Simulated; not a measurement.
Results of a calculation; reference values are marked as such.
All-electron atom: the dubnium ion Db2+ in [Rn] 5f14 6d2 7s1.

Code: a radial shooting solver on a logarithmic mesh with Libxc functionals. Model: Dirac Kohn-Sham, PBE, spin-unpolarised, spherical densities, finite nucleus; open shells are shared between the two j in proportion to 2j + 1; Fermi nuclear charge, rms radius 5.96 fm (estimated from 0.836 A^(1/3) + 0.57 fm).

Energy parts (hartree):
part                        energy
total                  -39718.3189
kinetic                 53121.5657
electron-nucleus      -106633.9872
Hartree                 14410.7762
exchange-correlation     -616.6736

Orbitals (lengths in bohr, moments of r in powers of bohr):
orbital  occ.  eigenvalue (hartree)      <r^2>       <r^4>
1s1/2       2             -5920.046  0.0001759   9.346e-08
2s1/2       2             -1166.905   0.002528  0.00001173
2p1/2       2             -1133.078   0.001673   6.344e-06
2p3/2       4             -854.8314   0.002825  0.00001576
3s1/2       2             -307.0350    0.01652   0.0004183
3p1/2       2             -290.9185    0.01457   0.0003433
3p3/2       4             -224.6462    0.02056   0.0006625
3d3/2       4             -199.3782    0.01516   0.0004048
3d5/2       6             -187.1805    0.01671   0.0004822
4s1/2       2             -84.62277    0.07477    0.007998
4p1/2       2             -76.94211    0.07317    0.007837
4p3/2       4             -58.56332    0.09801     0.01391
4d3/2       4             -46.52309    0.09431     0.01356
4d5/2       6             -43.36609     0.1016     0.01568
4f5/2       6             -27.50978    0.08959     0.01373
4f7/2       8             -26.60825    0.09290     0.01470
5s1/2       2             -20.74739     0.2983      0.1240
5p1/2       2             -17.46055     0.3140      0.1396
5p3/2       4             -12.49520     0.4205      0.2509
5d3/2       4              -7.69714     0.4943      0.3637
5d5/2       6              -6.97366     0.5360      0.4288
6s1/2       2              -3.69776      1.383       2.732
6p1/2       2              -2.65174      1.665       4.083
6p3/2       4              -1.81236      2.450       8.963
5f5/2       6              -1.55926     0.9366       1.664
5f7/2       8              -1.43657     0.9950       1.905
7s1/2       1              -0.75813      8.547       105.8
6d3/2     0.8              -0.71830      5.056       42.88
6d5/2     1.2              -0.66330      5.693       54.28

The highest occupied level is 6d5/2 at -18.049 eV. For comparison, the ionisation energy in NIST's Atomic Spectra Database is 23 eV (theoretical). In exact Kohn-Sham theory the highest level is minus the ionisation energy, but local and semilocal functionals leave it too shallow, through self-interaction and a potential that decays too fast; potentials with the right tail come closer. The density falls to 0.001 e/bohr^3 at r = 4.12 bohr.

Beside tabulated values, note that spin-unpolarised runs miss the spin-polarisation part of the exchange energy of open shells.

Cost: the run behind this took 0.24 s of wall time on one thread (processor not recorded).
